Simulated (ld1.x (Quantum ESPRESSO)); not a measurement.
**PBE ultrasoft dataset for Tl, scalar-relativistic all-electron reference.**

Tl, ultrasoft, made with ld1.x (Quantum ESPRESSO) 7.5 (PBE, scalar-relativistic). Core [Xe] 4f14, reference 5d10 6s2 6p1. Waves: 6s (bound): rcut 1.45, rcutus 2.00 bohr; 6s channel at 1.95 Ry: rcut 1.45, rcutus 2.00 bohr; 6p (bound): rcut 1.75, rcutus 2.25 bohr; 6p channel at 0.35 Ry: rcut 1.75, rcutus 2.25 bohr; 5d (bound): rcut 2.00, rcutus 2.35 bohr; 5d channel at -0.6 Ry: rcut 2.00, rcutus 2.35 bohr. Local part: all-electron potential smoothed inside 1.75 bohr (lloc = -1). Core correction: a·sin(br)/r model core, default radius (core density twice the valence density). Augmentation charge: PSQ, radius 1.60 bohr.

All-electron outer shells of the reference configuration (PBE, scalar-relativistic, ld1.x):

```csv
shell,level (eV),outermost node (bohr),outermost maximum (bohr)
4f,-114.03,–,0.36
5p,-76.10,0.50,0.91
5d,-15.49,0.53,1.11
6s,-9.55,1.04,2.08
6p,-2.37,1.23,2.91
```

Problem. Does the generator finish with these settings?

Solution. No. ld1.x (Quantum ESPRESSO) 7.5 stopped with "chargeps: negative rho": the spherical valence density built from the smooth waves and the augmentation charge turned negative at some radius.

Timing: the run behind this lasted 0.11 s of wall time on one thread (processor not recorded).
